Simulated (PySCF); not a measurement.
**Computed structure and properties of [La(CN)2]+**

System: [La(CN)2]+ (singlet); start: template (C2v). Method: PySCF 2.14.0, RKS PBE0, La lcecp-1-SVP with ECP46, C def2-SVP, N def2-SVP; non-relativistic Hamiltonian with scalar-relativistic core potentials where named; density fitting; no spin-orbit coupling.

Input of the relaxation:

```python
mol = gto.M(atom='''
La     0.00000     0.00000    -0.35341
C      2.32390    -0.00000     0.68659
N      3.39180    -0.00000     1.16449
C     -2.32390     0.00000     0.68659
N     -3.39180     0.00000     1.16449''',
    basis={'La': 'lcecp-1-SVP', 'C': 'def2-SVP', 'N': 'def2-SVP'},
    ecp={'La': 'lcecp-1-SVP'},
    charge=1, spin=0)
mf = dft.RKS(mol, xc='PBE0')
mf.grids.atom_grid = (50, 194)  # f atoms: unpruned, at least (60, 302)
mf = mf.density_fit()  # fitting sets: La AutoAux, C def2-universal-JKFIT, N def2-universal-JKFIT
mf.conv_tol = 1e-08; mf.max_cycle = 55
mf.kernel(dm0)  # dm0: converged density of the start geometry
# quasi-Newton relaxation in Cartesian coordinates to a largest gradient under 0.00045 Eh/bohr, steps kept in the point group
```

Run from Python with OMP_NUM_THREADS=2; the lines above give its settings. Where DIIS fails, smearing, a level shift and second-order steps follow.
It took 34 s on 2 threads of Arm Neoverse V1 (shared host), from the converged density of the start.

Course of the relaxation:

| step | energy above end (eV) | largest force component within the symmetry (eV/Å) |
| --- | --- | --- |
| 0 | 0.3702 | 1.272 |
| 1 | 0.1898 | 0.626 |
| 2 | 0.0552 | 0.495 |
| 3 | 0.0282 | 0.422 |
| 4 | 0.0035 | 0.071 |
| 5 | 0.0026 | 0.027 |
| 6 | 0.0024 | 0.025 |
| 7 | 0.0018 | 0.093 |
| 8 | 0.0013 | 0.171 |
| 9 | 0.0007 | 0.155 |
| 10 | 0.0001 | 0.007 |
| 11 | 0.0001 | 0.075 |
| 12 | 0.0000 | 0.009 |

Relaxed geometry (C2v):

```xyz
5

La    0.0000    0.0000   -0.6222
C     1.9770    0.0000    0.6990
N     2.9871    0.0000    1.2865
C    -1.9770    0.0000    0.6990
N    -2.9871    0.0000    1.2865
```

| contact | Å |
| --- | --- |
| La1–C2 (CN) | 2.378 |
| La1–C4 (CN) | 2.378 |

On the finer grid (75, 302):

```json
{"HOMO": "-13.84 eV", "LUMO": "-8.28 eV", "Dipole about the centre of mass": "8.56 D", "Set of Mulliken populations of La1 outside the core potential": "s 2.16, p 6.08, d 1.06, f 0.04", "D3(BJ) dispersion energy (not in the energies)": "-0.130 eV"}
```

| atom | Mulliken (e) | Löwdin (e) | spin (e) |
| --- | --- | --- | --- |
| La1 | 1.67 | 1.42 | 0.00 |
| C2 | -0.33 | -0.29 | 0.00 |
| N3 | 0.00 | 0.08 | 0.00 |
| C4 | -0.33 | -0.29 | 0.00 |
| N5 | 0.00 | 0.08 | 0.00 |

The large-core potential holds the 4f shell empty.

On the grid (50, 194), as all that follows. Harmonic modes: a minimum within the noise of the softest modes; lowest 43 cm⁻¹ (negative: unstable), highest 2269 cm⁻¹, zero-point energy 0.366 eV.

Taking off one CN (charge -1, singlet; the rest: singlet) in vacuum, both parts rigid, costs 12.94 eV; the small basis without counterpoise inflates it. Most of it is the attraction of opposite charges; other ways to part are cheaper, and one spin state was tried for the rest.

Rigid scan of CN along the line from its metal:

distance to C2 (Å), energy (eV) and a bar:
```
     2.08      0.800 ######
     2.18      0.315 ###
     2.28      0.070 #
     2.38      0.000 
     2.48      0.056 
     2.58      0.202 ##
     2.78      0.656 #####
     3.08      1.508 ############
     3.48      2.623 #####################
     3.98      3.736 ##############################
```

One start shape was tried, so this needn't be the lowest isomer.
